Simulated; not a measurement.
Computed with an electronic-structure code on PBE0-D4/def2-TZVP structures; ΔE is electronic, products minus reactants. CBS: MP2 limit from def2 TZ/QZ plus the TZ coupled-cluster correction, frozen cores. Functionals use def2-TZVPP. For Ge outer-core shells are correlated without core-valence functions, which leaves a few kJ/mol of doubt a bond. Scalar relativity is left out up to krypton. Each species was taken in one conformer, which may not be the lowest.

Consider the redistribution: `N#C[S][GeH3]` + `N=C(N)[SiH3]` → `N=[C](N)[GeH3]` + `N#CS[SiH3]`.

| level | ΔE (kJ/mol) |
| --- | --- |
| r2SCAN-D4 | 2.7 |
| ωB97X-V | 2.2 |
| B2PLYP | 3.1 |
| SCS-MP2/def2-TZVPP | 0.6 |

(1) What does CCSD(T)/CBS give? (Estimate.)

Largest T1 diagnostic among the species: 0.014.

## Answers

(1) Computed: -0.2 kJ/mol. The listed levels differ from it by 2.9, 2.4, 3.3, 0.8 kJ/mol.

In def2-TZVPP, CCSD(T) changes the Hartree–Fock value by −5.8 kJ/mol (the triples alone add −0.3 kJ/mol) and MP2 changes it by −6.9 kJ/mol.

CCSD(T)/CBS has its own doubt, a few kJ/mol and more with outer-core shells, so smaller differences from it don't rank the levels.

Wall-clock times of runs on species here (7 to 10 atoms): PBE0-D4/def2-TZVPP single point (4 runs), 2.1 to 6 s each on 2 to 4 threads; PBE0-D4/def2-TZVP vibrational analysis (3 runs), 95 s to 4.4 min each on 2 threads. They ran on various AMD EPYC, Arm Neoverse and Intel Xeon processors. The hosts were shared, and the program was a development build.
